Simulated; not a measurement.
Species: the astatine ion At12+. Configuration: [Xe] 4f13 5d6 (not the ground configuration).

Calculated with a radial shooting solver on a logarithmic mesh with Libxc functionals: scalar-relativistic Kohn-Sham, r2SCAN, spin-polarised, spherical densities, finite nucleus; open shells are filled with parallel spins first (spin-orbit coupling, left out, can overturn this in heavy ions); meta-GGA in the generalised Kohn-Sham scheme; Fermi nuclear charge, rms radius 5.5391 fm.

Energy parts (eV):
total: -620772.59
kinetic: 708959.37
electron-nucleus: -1538748.75
Hartree: 219983.05
exchange-correlation: -10966.26

Orbitals (lengths in bohr, moments of r in powers of bohr; <r^-3> diverges for s and p1/2):
| orbital | occ. | eigenvalue (eV) | <r^-3> | <r^2> |
|---|---|---|---|---|
| 1s up | 1 | -96203.98 | - | 0.0003253 |
| 1s down | 1 | -96203.99 | - | 0.0003253 |
| 2s up | 1 | -17664.95 | - | 0.004910 |
| 2s down | 1 | -17663.84 | - | 0.004910 |
| 2p up | 3 | -15060.56 | 34180 | 0.004238 |
| 2p down | 3 | -15059.65 | 34190 | 0.004237 |
| 3s up | 1 | -4499.500 | - | 0.03146 |
| 3s down | 1 | -4497.982 | - | 0.03144 |
| 3p up | 3 | -3757.614 | 8063 | 0.03290 |
| 3p down | 3 | -3755.972 | 8066 | 0.03288 |
| 3d up | 5 | -3033.121 | 952.2 | 0.02732 |
| 3d down | 5 | -3031.398 | 952.5 | 0.02730 |
| 4s up | 1 | -1240.011 | - | 0.1476 |
| 4s down | 1 | -1237.210 | - | 0.1478 |
| 4p up | 3 | -994.7405 | 2047 | 0.1691 |
| 4p down | 3 | -992.1682 | 2041 | 0.1693 |
| 4d up | 5 | -720.5763 | 217.7 | 0.1868 |
| 4d down | 5 | -717.8443 | 217.1 | 0.1868 |
| 4f up | 7 | -421.9956 | 46.49 | 0.1974 |
| 4f down | 6 | -418.9188 | 46.51 | 0.1969 |
| 5s up | 1 | -398.0767 | - | 0.6549 |
| 5s down | 1 | -392.7425 | - | 0.6508 |
| 5p up | 3 | -323.1190 | 460.9 | 0.8044 |
| 5p down | 3 | -317.1845 | 466.9 | 0.8009 |
| 5d up | 5 | -234.8616 | 42.45 | 1.067 |
| 5d down | 1 | -228.5903 | 42.71 | 1.070 |

The highest occupied level is 5d down at -228.59 eV. Summed over all electrons, <r^2> = 18.84 bohr^2, which gives a Langevin (diamagnetic) susceptibility term of -14.9 x 10^-6 cm^3/mol. The density falls to 0.001 e/bohr^3 at r = 2.19 bohr. The electron density at the nucleus is 3.805e+06 e/bohr^3 (large components only). The spin density at the nucleus is -47.07 e/bohr^3 (1s -0.49, 2s -17.22, 3s -19.53, 4s 39.32, 5s -49.16). Spin moment in Bohr magnetons: 5.

Time and hardware: the run behind this took 0.22 s of wall time on one thread (processor not recorded).
